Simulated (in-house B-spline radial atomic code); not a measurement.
Ra⁸⁺. Computed with a B-spline radial atomic code. Model: all-electron spherical atom, spin shells full or empty, radial basis limit, no spin-orbit coupling, Breit or QED, empty-state partial waves extrapolated as (l+1/2)^-4, RPA, G0W0 and static COHSEX of the highest shell as one setting changes (uncorrelated shells keep exact exchange).

Without the two-electron picture change, core correlation of heavy ions comes too large.

Given: element Ra; charge 8; filled core Xe; hamiltonian one-electron scalar X2C; mean-field start r2SCAN; highest l of empty states 9; nuclear rms radius 5.7211 fm; highest mean-field shell 6s.

Shell: 4f 7 7, 5d 5 5, 6s 1 1 (electrons up and down).

```tsv
lowest nl shells left uncorrelated	RPA correlation energy (hartree)	G0W0 level (eV)	G0W0 minus most complete (meV)	COHSEX level (eV)	removal by RPA minus most complete (meV)
0	-7.3579	-127.67	0	-130.04	0
1	-7.0883	-127.67	0.3	-130.04	-0.2
2	-6.8673	-127.67	-1.7	-130.04	2
3	-6.2299	-127.67	0.6	-130.04	0.4
4	-6.0275	-127.67	-8	-130.06	9
5	-5.3968	-127.67	-5.1	-130.06	7.1
6	?	?	?	?	?
7	?	?	?	?	?
8	-3.5861	-127.69	-25.2	-130.12	26
9	-2.6197	-127.63	32.3	-130.03	-42.8
10	-1.2318	-127.4	266	-129.68	-220.6
11	-1.1009	-127.46	203.3	-129.81	-163
12	-0.70312	-127.36	308.4	-129.64	-306.7
13	-0.058789	-125.97	1699.3	-127.49	-1949.3
```

Q: What follows for lowest nl shells left uncorrelated = 7?

A: RPA correlation energy -4.1537 hartree; G0W0 level -127.69 eV; G0W0 minus most complete -25.6 meV; COHSEX level -130.11 eV; removal by RPA minus most complete 30.9 meV.

Q: What follows for lowest nl shells left uncorrelated = 6?

A: RPA correlation energy -4.3403 hartree; G0W0 level -127.65 eV; G0W0 minus most complete 15.2 meV; COHSEX level -130.02 eV; removal by RPA minus most complete -7.6 meV.

Cost: 14 timed runs behind this took 3.2 to 18 s of wall time each (median 10 s), on one thread of Arm Neoverse N1. The hosts were shared, so the times are rough.
